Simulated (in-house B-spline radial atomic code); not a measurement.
Ionisation energies along the 106-electron series, configuration [Rn] 5f14 6d5 7s1, as differences of self-consistent energies. Dirac energy differences include first-order Breit, QED and recoil terms. NIST's values go from ground level to ground level; the uncertainty of those that are theory runs from under 0.1 % in few-electron ions to several per cent in heavy many-electron ones. Computed with an all-electron radial atomic-structure program (B-spline basis): Dirac-Hartree-Fock, average of the configuration, finite nuclei.

For ions that NIST doesn't list, the configuration is carried over from the isoelectronic series.

| ion | configuration after | ionisation energy (eV) | IE/(q+1)² (eV) | -ε less Coulomb ΔSCF (eV) | Breit and QED recoil part (eV) | tabulated value (eV) | computed minus tabulated (eV) |
| --- | --- | --- | --- | --- | --- | --- | --- |
| Hs2+ | [Rn] 5f14 6d4 7s1 | 26.97 | 2.9963 | - | 0.02067 | 29.3 | -2.33 |
| Mt3+ | [Rn] 5f14 6d5 | 37.42 | 2.3387 | 0.28587 | -0.11723 | - | - |
| Ds4+ | [Rn] 5f14 6d5 | ? | ? | ? | ? | - | - |
| Rg5+ | [Rn] 5f14 6d5 | ? | ? | ? | ? | - | - |
| Cn6+ | [Rn] 5f14 6d5 | 77.39 | 1.5794 | 0.26916 | -0.20316 | - | - |
| Fl8+ | [Rn] 5f14 6d5 | ? | ? | ? | ? | - | - |
| Mc9+ | [Rn] 5f14 6d5 | 126.31 | 1.2631 | 0.27443 | -0.30826 | - | - |
| Lv10+ | [Rn] 5f14 6d5 | 144.51 | 1.1943 | 0.27792 | -0.34752 | - | - |
| Ts11+ | [Rn] 5f14 6d5 | 163.65 | 1.1364 | 0.28195 | -0.38895 | - | - |
| Og12+ | [Rn] 5f14 6d5 | 183.72 | 1.0871 | 0.28641 | -0.43248 | - | - |

Q: Fill in the row of Ds4+.

A: ionisation energy (eV): 49.69; IE/(q+1)² (eV): 1.9877; -ε less Coulomb ΔSCF (eV): 0.27531; Breit and QED recoil part (eV): -0.1437.

Q: Fill in the row of Rg5+.

A: ionisation energy (eV): 63.03; IE/(q+1)² (eV): 1.7509; -ε less Coulomb ΔSCF (eV): 0.2706; Breit and QED recoil part (eV): -0.17238.

Q: Fill in the row of Fl8+.

A: ionisation energy (eV): 109.05; IE/(q+1)² (eV): 1.3463; -ε less Coulomb ΔSCF (eV): 0.27161; Breit and QED recoil part (eV): -0.27107.

Where a p, d or f electron is removed, the computed value is a mean over both j, so it misses the tabulated one by a part of the spin-orbit splitting; averaging over terms and missing correlation add to the gap, relatively most at low charge.

Run times: 20 timed runs behind this took 1.3 to 2.3 s of wall time each (median 1.9 s), on one thread (processor not recorded).
